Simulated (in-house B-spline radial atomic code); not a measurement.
Whole-atom quantities along the 109-electron series, configuration 1s2 2s2 2p6 3s2 3p6 3d10 4s2 4p6 4d10 4f14 5s2 5p6 5d10 5f14 6s2 6p6 6d3/2(4) 6d5/2(3) 7s2. Breit and QED terms are first order and not part of the total energy; the density at the nucleus is averaged over the nuclear charge. Computed with a B-spline radial code for spherical atoms: Dirac-Hartree-Fock, jj configuration that fills j = l - 1/2 first, finite nuclei.

For ions that NIST doesn't list, the configuration is carried over from the isoelectronic series.

| ion | Z | E/Z² (Eh) | Σ<r²> (bohr²) | n(0)/Z³ (bohr⁻³) | Lamb diamagnetic shielding (ppm) | repulsion over attraction | Breit energy (eV) | vacuum polarisation (eV) |
| --- | --- | --- | --- | --- | --- | --- | --- | --- |
| Mt | 109 | -3.6971 | 81.91 | 17.26 | 19539.4 | 0.12669 | 1884.47 | -646.72 |
| Ds+ | 110 | -3.722 | 70.751 | 18.26 | 19933.7 | 0.12547 | 1953.87 | -690.76 |
| Rg2+ | 111 | ? | ? | ? | ? | ? | ? | ? |
| Cn3+ | 112 | -3.7728 | 57.388 | 20.614 | 20755 | 0.12286 | 2100.16 | -789.73 |
| Fl5+ | 114 | -3.825 | 48.925 | 23.291 | 21622.6 | 0.12008 | 2256.97 | -904.06 |
| Mc6+ | 115 | -3.8518 | 45.643 | 24.846 | 22077.3 | 0.11863 | 2339.75 | -968.38 |
| Lv7+ | 116 | -3.8789 | 42.79 | 26.442 | 22545 | 0.11716 | 2425.47 | -1037.16 |
| Ts8+ | 117 | ? | ? | ? | ? | ? | ? | ? |
| Og9+ | 118 | -3.9346 | 38.032 | 30.14 | 23529.8 | 0.11413 | 2606.88 | -1192.44 |

Fill in the row of Rg2+.

E/Z² (Eh): -3.7472; Σ<r²> (bohr²): 63.146; n(0)/Z³ (bohr⁻³): 19.423; Lamb diamagnetic shielding (ppm): 20339.3; repulsion over attraction: 0.12418; Breit energy (eV): 2025.79; vacuum polarisation (eV): -738.62.

Fill in the row of Ts8+.

E/Z² (Eh): -3.9065; Σ<r²> (bohr²): 40.274; n(0)/Z³ (bohr⁻³): 28.22; Lamb diamagnetic shielding (ppm): 23029.1; repulsion over attraction: 0.11566; Breit energy (eV): 2514.48; vacuum polarisation (eV): -1111.81.

With what power of Z does the column «Σ<r²> (bohr²)» change over this range?

A fit of the logarithm of its size against log Z from Z = 109 to 118 has slope -9.36. Unscreened non-relativistic hydrogenic orbitals would give -2.

Run times: 9 timed runs behind this took 1.5 to 2.2 s of wall time each (median 1.8 s), on one thread (processor not recorded).
